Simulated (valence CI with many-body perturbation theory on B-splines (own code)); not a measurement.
## Fr21+: magnetic and hyperfine properties of the levels

Computed by relativistic CI+MBPT: six valence electrons over a frozen Dirac-Fock core [Kr] 4d10 4f14, a basis of 9 s, 9 p, 8 d, 6 f, 3 g, 1 h functions for each j, with the one-electron correlation potential Σ1 (screened to all orders), the two-electron term Σ2, the three-electron term Σ3, Breit, model QED; selected single and double excitations, second order for the rest, scaled by the run's own slope (own B-spline code, finite nucleus).

No measured levels were compared; by estimate levels hold to about 250 cm⁻¹ or 0.2 % of their energy and the worst to 1 %, as in measured heavy ions of charge 2 to 7; those with d or f electrons hold less well. The list stops below the first excitations out of the core.

A/g_I is the dipole constant over the nuclear g factor μ/I (μ in nuclear magnetons, uniformly magnetised nucleus), B/Q the quadrupole constant per barn. Both hold the static response of the core; the bare values leave it out. Large factors of s and p1/2 electrons are usually good to 5 to 10 %; those of open d and f shells near neutrality can be off by tens of per cent, and small factors of p3/2, d and f electrons come from cancelling terms and can be off by a factor of two or in sign, in half-filled shells by more. B is blank for J = 1/2, where it vanishes, and for nearly pure S terms. Energies count from the lowest level. Levels with J = 0 are left out.

Levels are named by their leading jj configuration (3d3/2^4 stands for four electrons in 3d with j = 3/2), which in mixed levels can hold well under half, so a name can repeat and another be missing.

```json
{"Level": "(5s^2 5p1/2^2 5p3/2^2) J=2", "E (cm⁻¹)": "0", "g": "1.349", "A/g_I (MHz)": "20000", "A/g_I bare": "18100", "B/Q (MHz/b)": "6460", "B/Q bare": "6110"}
{"Level": "(5s^2 5p1/2 5p3/2^3) J=1", "E (cm⁻¹)": "350070", "g": "1.500", "A/g_I (MHz)": "-37600", "A/g_I bare": "-37300", "B/Q (MHz/b)": "-22100", "B/Q bare": "-20800"}
{"Level": "(5s^2 5p1/2 5p3/2^3) J=2", "E (cm⁻¹)": "369550", "g": "1.148", "A/g_I (MHz)": "78500", "A/g_I bare": "74600", "B/Q (MHz/b)": "-50800", "B/Q bare": "-47800"}
{"Level": "(5s^2 5p1/2^2 5p3/2 5d3/2) J=2", "E (cm⁻¹)": "692170", "g": "1.063", "A/g_I (MHz)": "17600", "A/g_I bare": "16300", "B/Q (MHz/b)": "-641", "B/Q bare": "-646"}
{"Level": "(5s^2 5p1/2^2 5p3/2 5d3/2) J=1", "E (cm⁻¹)": "701580", "g": "1.158", "A/g_I (MHz)": "4930", "A/g_I bare": "3990", "B/Q (MHz/b)": "-17000", "B/Q bare": "-15700"}
{"Level": "(5s^2 5p1/2^2 5p3/2 5d3/2) J=3", "E (cm⁻¹)": "707600", "g": "1.138", "A/g_I (MHz)": "13900", "A/g_I bare": "12600", "B/Q (MHz/b)": "39100", "B/Q bare": "36400"}
{"Level": "(5s^2 5p1/2^2 5p3/2 5d5/2) J=2", "E (cm⁻¹)": "752680", "g": "1.328", "A/g_I (MHz)": "69100", "A/g_I bare": "65600", "B/Q (MHz/b)": "-33200", "B/Q bare": "-31400"}
{"Level": "(5s^2 5p1/2^2 5p3/2 5d5/2) J=4", "E (cm⁻¹)": "762050", "g": "1.272", "A/g_I (MHz)": "8890", "A/g_I bare": "7990", "B/Q (MHz/b)": "42200", "B/Q bare": "38800"}
```

The run behind this needed 7.4 min on one thread of Intel Xeon at 2.3 GHz. The host was shared with other jobs, which can slow a run.
